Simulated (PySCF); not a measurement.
Order these species by their calculated properties.

Each SMILES stands for a single optimised conformer of the isolated species, non-relativistic unless stated; the electronic structure was computed with PySCF and density fitting.

Dipoles, sizes and rotational constants follow the conformer. The torsions of the flexible species, by atom-mapped SMILES:
- `[CH2:1]=[C:2]([CH3:3])[Si@@:4]([CH3:5])([PH2:6])[O:7][SiH3:8]`: C1–C2–Si4–C5 119°, C2–Si4–O7–Si8 94°, H–P6–Si4–C2 -53°, H–P6–Si4–C2 40°
- `[CH2:1]=[CH:2]/[CH:3]=[CH:4]/[CH:5]1[CH2:6][CH2:7][CH2:8]1`: C1–C2–C3–C4 179°, C3–C4–C5–C6 123°
- `[CH3:1][C:2]([CH3:3])([CH3:4])[C@H:5]([F:6])[CH2:7][C:8](=[O:9])[F:10]`: C1–C2–C5–F6 63°, C2–C5–C7–C8 -160°, C5–C7–C8–O9 19°
- `[OH:1][c:2]1[cH:3][cH:4][c:5]([Cl:6])[cH:7][n:8]1`: H–O1–C2–C3 180°
- `[CH2:1]=[CH:2][C@H:3]1[CH2:4][Si@H:5]([CH2:6][CH2:7][CH3:8])[CH2:9]1`: C1–C2–C3–C4 124°, C4–Si5–C6–C7 73°, Si5–C6–C7–C8 180°
- `[CH2:1]=[CH:2]/[CH:3]=[CH:4]\[C:5](=[CH2:6])[CH2:7][CH3:8]`: C1–C2–C3–C4 179°, C3–C4–C5–C6 179°, C4–C5–C7–C8 -77°
- `[CH2:1]=[CH:2][c:3]1[nH:4][n:5][c:6]([S:7][SiH3:8])[c:9]1[NH2:10]`: C1–C2–C3–N4 0°, N5–C6–S7–Si8 2°, H–N10–C9–C6 -153°, H–N10–C9–C6 -20°
- `[SH:1][CH2:2][c:3]1[cH:4][n-:5][n:6][c:7]1[Cl:8]`: S1–C2–C3–C4 -104°, H–S1–C2–C3 -51°
- `[CH3:1][c:2]1[cH:3][cH:4][c:5](-[c:6]2[cH:7][cH:8][cH:9][s:10]2)[s:11]1`: C4–C5–C6–C7 180°
- `[F:1][C:2]([F:3])([F:4])[CH:5]1[CH:6]=[CH:7][PH2+:8][CH:9]=[CH:10]1`: F1–C2–C5–C6 61°
- `[CH2:1]=[C:2]([O:3][CH2:4][CH3:5])[Si@:6]1([PH2:7])[CH2:8][CH2:9][O:10]1`: C1–C2–O3–C4 4°, C2–O3–C4–C5 175°, C1–C2–Si6–P7 -174°, H–P7–Si6–C2 -73°, H–P7–Si6–C2 -166°

The conformers of `CC1=C[C@@H]2CC[C@H]1C2` aren't listed.

Question: Rank by dipole moment, highest first (PBE0/pcSseg-1 at GFN2-xTB geometries).
A. `CC(C)(C)[C@H](F)CC(=O)F`
B. `C=C[C@H]1C[Si@H](CCC)C1`
C. `C=C/C=C/C1CCC1`
D. `C=C(C)[Si@@](C)(P)O[SiH3]`
E. `C1/CC/C=C\CC\C=1`
F. `Oc1ccc(Cl)cn1`

Answer: A (3.77 D), D (1.61 D), B (1.07 D), F (0.84 D), C (0.60 D), E (0.00 D).

Question: Rank by HOMO–LUMO gap, lowest first (PBE0/pcSseg-1 at GFN2-xTB geometries).
A. `C=C(C)[Si@@](C)(P)O[SiH3]`
B. `CC1=C[C@@H]2CC[C@H]1C2`
C. `C=Cc1[nH]nc(S[SiH3])c1N`
D. `CC(C)(C)[C@H](F)CC(=O)F`
E. `C1[C@H](C[Si@@H]1CCC)C=C`
F. `C(C(=C)/C=C\C=C)C`

Answer: C (4.73 eV), F (4.85 eV), A (6.93 eV), B (7.29 eV), E (7.64 eV), D (8.69 eV).

Q: By how much do the two ends of that ranking differ?

A: By 3.96 eV, between `CC(C)(C)[C@H](F)CC(=O)F` and `C=Cc1[nH]nc(S[SiH3])c1N`.

Question: Rank by smallest rotational constant, highest first (GFN2-xTB).
A. `C=C/C=C\C(=C)CC`
B. `CC(C)(C)[C@H](F)CC(=O)F`
C. `C=C[C@H]1C[Si@H](CCC)C1`
D. `Oc1ccc(Cl)cn1`
E. `Cc1cc[p-]c1C`
F. `Cc1ccc(-c2cccs2)s1`
G. `SCc1c[n-]nc1Cl`

Answer: E (1.383 GHz), A (0.986 GHz), D (0.863 GHz), G (0.802 GHz), B (0.681 GHz), C (0.494 GHz), F (0.409 GHz).

Question: Rank by HOMO energy, lowest first (PBE0/pcSseg-1 at GFN2-xTB geometries).
A. `C1=C\CC/C=C\CC/1`
B. `C(=C)[C@H]1C[Si@@H](C1)CCC`
C. `C1C[Si@](O1)(C(=C)OCC)P`
D. `FC(F)(F)C1C=C[PH2+]C=C1`
E. `C(C)C(/C=C\C=C)=C`
F. `C=C/C=C/C1CCC1`

Answer: D (-13.29 eV), B (-7.23 eV), C (-6.85 eV), A (-6.72 eV), F (-6.43 eV), E (-6.19 eV).

Run times: 14 timed runs behind this (PBE0/pcSseg-1 NMR shielding; inputs of 12 to 25 atoms) took 24 s to 2.6 min of wall time each (median 50 s), on one thread of various Arm Neoverse and Intel Xeon processors (where recorded). Some hosts were shared with other jobs.
